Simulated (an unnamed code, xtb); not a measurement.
One start, two levels: Al2(mu-F)2F4 (intended: bonds 8 Al–F), every atom displaced at random, sigma 0.20 A.

```xyz
8

Al     0.1261     0.9790    -1.0374
Al    -0.2241    -1.0548     1.0451
F     -0.8337    -0.1092     0.1093
F      0.1386     2.6987    -0.2019
F     -0.7551     0.4416    -2.6009
F      1.2100     0.0289    -0.3163
F      0.9281    -0.4513     2.4928
F     -0.5900    -2.5330     0.5093
```
Charge 0, spin multiplicity 1.

With GFN2-xTB as run in xtb the first stationary point (minimum) lies 86.2 kcal/mol below the start; the intended bonds are there; point group D2h.

### Question
What does PBE0/def2-TZVP, restricted (unnamed code) give from the same start?

### Answer
The same connectivity: the first stationary point (minimum) lies 113.2 kcal/mol below the start; the intended bonds are there; point group D2h.
Distances (Å): Al1–F3 1.799, Al1–F4 1.628, Al1–F5 1.628, Al1–F6 1.799, Al2–F3 1.799, Al2–F6 1.799, Al2–F7 1.628, Al2–F8 1.628; angles (°): F3–Al1–F4 111.0, F3–Al1–F5 111.0, F3–Al1–F6 80.9, F4–Al1–F5 123.8, F4–Al1–F6 111.0, F5–Al1–F6 111.0, F3–Al2–F6 80.9, F3–Al2–F7 111.0, F3–Al2–F8 111.0, F6–Al2–F7 111.0, F6–Al2–F8 111.0, F7–Al2–F8 123.8, Al1–F3–Al2 99.1, Al1–F6–Al2 99.1.  Bonds are judged by distance (1.2 times the sum of covalent radii, 1.32 for bridging hydrogen, 1.5 where pieces are held stiffly; atoms across a flat four-ring of two O, N, S or halogen bridges, and doubly bridged s-block atoms, are not joined).
